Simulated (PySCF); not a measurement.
Isomers of C5H8. Gas-phase values, no solvent. One relaxed conformer stands for each flexible species; it need not be the lowest. Strings in code marks are SMILES.

The four lowest singlet excitations (Tamm–Dancoff). These are PBE-D3(BJ)/def2-TZVP // B3LYP-D3(BJ)/def2-TZVP run with PySCF values and carry that method's errors. Excitations are Tamm–Dancoff values on a coarser integration grid. The basis has no diffuse functions, so Rydberg states are missing or too high.

```
state  energy (eV)  wavelength (nm)  oscillator strength
-----  -----------  ---------------  -------------------
S1            6.04              205                0.002
S2            6.27              198                0.003
S3            6.95              178                0.126
S4            7.36              169                0.256
```

Problem. Identify which member gives these states.
A) `CC1(C)C=C1`
B) `C=C1CCC1`
C) `C=C1C[C@@H]1C`
D) `C=C/C=C/C` (C–C–C–C torsion 180°)

Solution. C, `C=C1C[C@@H]1C`
